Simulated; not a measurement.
Values are calculated unless marked as measured or tabulated.
Species: Mn+. Configuration: [Ar] 3d5 4s1.

Level of theory: scalar-relativistic Kohn-Sham, LDA (Slater exchange, Perdew-Wang correlation), spin-polarised, spherical densities, finite nucleus; open shells are filled with parallel spins first; Fermi nuclear charge, rms radius 3.7057 fm (a radial shooting solver on a logarithmic mesh with Libxc functionals).

Energy parts (hartree):
| part | energy |
|---|---|
| total | -1156.05276 |
| kinetic | 1168.27854 |
| electron-nucleus | -2755.32496 |
| Hartree | 480.80659 |
| exchange-correlation | -49.81293 |

Orbitals (lengths in bohr, moments of r in powers of bohr):
orbital,occ.,eigenvalue (hartree),<r^4>
1s up,1,-235.9975,0.00006441
1s down,1,-235.9953,0.00006440
2s up,1,-27.57298,0.01508
2s down,1,-27.48918,0.01495
2p up,3,-23.43284,0.01163
2p down,3,-23.36773,0.01150
3s up,1,-3.49615,1.151
3s down,1,-3.30941,1.173
3p up,3,-2.35947,1.646
3p down,3,-2.17623,1.702
3d up,5,-0.60827,8.373
4s up,1,-0.47240,112.9
3d down,0,-0.43760,12.40
4s down,0,-0.38046,158.5
4p up,0,-0.28924,272.5
4p down,0,-0.22301,465.8
5s up,0,-0.12144,4266
5s down,0,-0.10734,6158
4d up,0,-0.09359,3266
4d down,0,-0.07666,6795
4f up,0,-0.03353,119300
4f down,0,-0.03299,133500

The highest occupied level is 4s up at -12.855 eV. For comparison, the ionisation energy in NIST's Atomic Spectra Database is 15.640 eV (measured). In exact Kohn-Sham theory the highest level is minus the ionisation energy, but local and semilocal functionals leave it too shallow, through self-interaction and a potential that decays too fast; potentials with the right tail come closer. The density falls to 0.001 e/bohr^3 at r = 3.89 bohr. The electron density at the nucleus is 1.318e+04 e/bohr^3 (large components only).

Time and hardware: the run behind this took 0.2 s of wall time on one thread (processor not recorded).
